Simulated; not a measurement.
Excited configurations of the bohrium ion Bh2+: one electron is placed in a higher orbital outside [Rn] 5f14 6d4. The ground configuration is [Rn] 5f14 6d4 7s1. Calculated with a radial shooting solver on a logarithmic mesh with Libxc functionals: scalar-relativistic Kohn-Sham, PBEsol, spin-polarised, spherical densities, finite nucleus; open shells are filled with parallel spins first (spin-orbit coupling, left out, can overturn this in heavy ions); Fermi nuclear charge, rms radius 5.97 fm (estimated from 0.836 A^(1/3) + 0.57 fm). Excitation = E - E(ground); binding = E(ion) - E, where the ion is the core of charge +3; n* = 3/sqrt(2 binding) in atomic units, and the quantum defect is n - n*.

| outer orbital | excitation (eV) | binding (eV) | n* | eigenvalue (eV) |
|---|---|---|---|---|
| 6f | 19.426 | 8.593 | 3.775 | -6.650 |
| 7p | 9.831 | 18.188 | 2.595 | -15.218 |
| 7d | 17.473 | 10.545 | 3.408 | -8.792 |
| 7f | 22.261 | 5.758 | 4.612 | -4.765 |

The Delta-SCF ionisation energy is 28.019 eV (NIST Atomic Spectra Database: 26.7 eV, semi-empirical). Self-interaction in the functional shifts the binding energies and quantum defects, so they are the method's values and not measured ones. Open shells are spherical and high-spin; term and fine-structure splittings are not resolved. Spin-orbit splitting is averaged out at the scalar-relativistic level.

Cost: 6 timed runs behind this needed 0.47 to 0.55 s of wall time each (median 0.5 s), on one thread (processor not recorded).
